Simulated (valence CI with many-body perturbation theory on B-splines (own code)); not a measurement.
Values are calculated unless marked as measured or tabulated.
## A CI+MBPT run for Fr15+

Level of theory: configuration interaction combined with many-body perturbation theory (CI+MBPT): four valence electrons over a frozen Dirac-Fock core [Xe] 4f14, a basis of 6 s, 6 p, 5 d, 5 f, 1 g functions for each j, with Breit, model QED; selected single and double excitations, second order for the rest, scaled by the run's own slope (own B-spline code, finite nucleus).

Command, and the settings that its task file holds:

```sh
python run_cv.py task.json out
```

```
atom Fr  Z=87  mass_number=223  rms_radius_fm=5.6951
core [Xe] 4f14
valence 5d4
avg = 1
basis = S
breit = 1
cap = 10000
capref = 1200
cscale = 1
de = 0.0
dress = 0
eps = 2e-08
extrap = 1
h = 0.27
hh = 1
l2 = 3
lcore = 6
maxit = 60
n2 = 5
natural = 1
nlev = 20
nno = [3, 3, 3, 3, 1]
nroot = 26
nsp = [3, 3, 2, 2, 0]
pt2 = 1
qed = 1
rpa = 1
s1 = 0
s2 = 0
s3 = 0
screen = 1
tol = 0.0003
whole = 1
```

It took 63 s on 1 thread of Arm Neoverse V1, on a shared host.

Log. The first blocks belong to the next ion, which gives the ionisation energy. Fields: 2J, parity (1 odd), roots, reference size, generating configurations, candidates as configurations/state functions, variational space P, stored matrix elements, Davidson steps; e2 is the range of second-order energies in hartree. The first line gives the box (bohr), its intervals, the orbitals and the steps of their self-consistent field. Window is the range of levels sought, series limit the energy at which the first omitted orbital would enter, core excitation an estimate of the first excitation out of the core, left out the lowest levels not solved, and shifts from estimates the range by which levels moved from their first estimate, all in cm⁻¹.

```
rmax 11.8 intervals 62 orbitals 40 references ['5d4', '5d3 6s', '5d3 5f', '5d3 6p'] scf 5 t 2.0
2J=3 par=0 roots 2 ref 28 generators 4 cand 794/1921 P 424/1000 nnz 0 it 0
2J=3 par=0 roots 2 ref 28 generators 11 cand 1946/4651 P 778/1893 nnz 0 it 4
   second order: generators 23 cand 2871/6435 e2 -0.00001 -0.00000
reference levels 556, estimated 32, window 154144 1/cm; series limit 1409800, core excitation 637491
2J=0 par=0 roots 3 ref 17 generators 8 cand 2680/6226 P 1146/2237 nnz 0 it 3
2J=0 par=0 roots 3 ref 17 generators 16 cand 5210/11771 P 1669/3637 nnz 1.4e+06 it 3
   second order: generators 42 cand 10404/23917 e2 -0.00005 -0.00001
2J=2 par=0 roots 4 ref 36 generators 8 cand 3165/18962 P 724/3545 nnz 2.9e+06 it 4
2J=2 par=0 roots 4 ref 36 generators 17 cand 6944/44417 P 1412/7815 nnz 8.5e+06 it 4
   second order: generators 42 cand 10411/66498 e2 -0.00006 -0.00003
2J=4 par=0 roots 6 ref 51 generators 9 cand 3354/29075 P 539/3551 nnz 2.9e+06 it 3
2J=4 par=0 roots 6 ref 51 generators 17 cand 6028/53121 P 1388/9998 nnz 1.5e+07 it 5
   second order: generators 51 cand 11450/104776 e2 -0.00009 -0.00005
2J=8 par=0 roots 6 ref 42 generators 7 cand 3327/32423 P 480/3525 nnz 3.1e+06 it 3
2J=8 par=0 roots 6 ref 42 generators 20 cand 7274/78047 P 1309/9982 nnz 1.6e+07 it 5
   second order: generators 52 cand 11488/118784 e2 -0.00010 -0.00004
2J=6 par=0 roots 5 ref 49 generators 8 cand 3350/33150 P 450/3565 nnz 3.2e+06 it 3
2J=6 par=0 roots 5 ref 49 generators 15 cand 5485/59153 P 1216/9997 nnz 1.7e+07 it 5
   second order: generators 45 cand 11280/117996 e2 -0.00008 -0.00006
2J=10 par=0 roots 2 ref 25 generators 5 cand 2830/25588 P 529/3524 nnz 3.2e+06 it 2
2J=10 par=0 roots 2 ref 25 generators 10 cand 4380/41773 P 1003/7231 nnz 9.4e+06 it 4
   second order: generators 31 cand 10021/94633 e2 -0.00006 -0.00005
2J=12 par=0 roots 2 ref 14 generators 4 cand 2512/19072 P 759/3518 nnz 3e+06 it 2
2J=12 par=0 roots 2 ref 14 generators 11 cand 3930/32350 P 1034/5668 nnz 5.6e+06 it 4
   second order: generators 29 cand 9125/74013 e2 -0.00005 -0.00005
left out: unestimated 228275, estimated 189953, shifts from estimates -109 to 6
operators 6.3
```

The Davidson iterations converged.

No measured spectrum was set against this ion. As an estimate, terms of the open shell hold to 2 to 4 % of their energy, and close levels can change places. Only levels of the ground parity were solved; by the run's estimate the other parity begins above the list, which can be wrong where configurations are misplaced.

- Valence energy: -53.01047 hartree
- Ionisation energy: 321.88 eV (NIST: 324 ± 3 eV (theoretical))
- Reference configurations for the orbitals: 5d4, 5d3 6s, 5d3 5f, 5d3 6p
- Radial orbitals: 40
- Box radius: 11.78 bohr
- Largest variational space: 9998
- Lowest levels: (5d3/2^4) J=0 0.0, (5d3/2^3 5d5/2) J=1 35646, (5d3/2^3 5d5/2) J=2 53280, (5d3/2^3 5d5/2) J=4 57023, (5d3/2^3 5d5/2) J=3 60463, (5d3/2^2 5d5/2^2) J=0 86436, (5d3/2^2 5d5/2^2) J=4 [a] 91871, (5d3/2^2 5d5/2^2) J=2 [a] 92368, (5d3/2^2 5d5/2^2) J=3 [a] 94984, (5d3/2^2 5d5/2^2) J=5 103380, (5d3/2^2 5d5/2^2) J=1 104820, (5d3/2^2 5d5/2^2) J=6 109340, (5d3/2^2 5d5/2^2) J=4 [b] 114950, (5d3/2^2 5d5/2^2) J=3 [b] 114950 cm⁻¹

Levels are named by their leading jj configuration (3d3/2^4 stands for four electrons in 3d with j = 3/2), which in mixed levels can hold well under half, so a name can repeat and another be missing. Letters in brackets count levels of one name in rising energy.
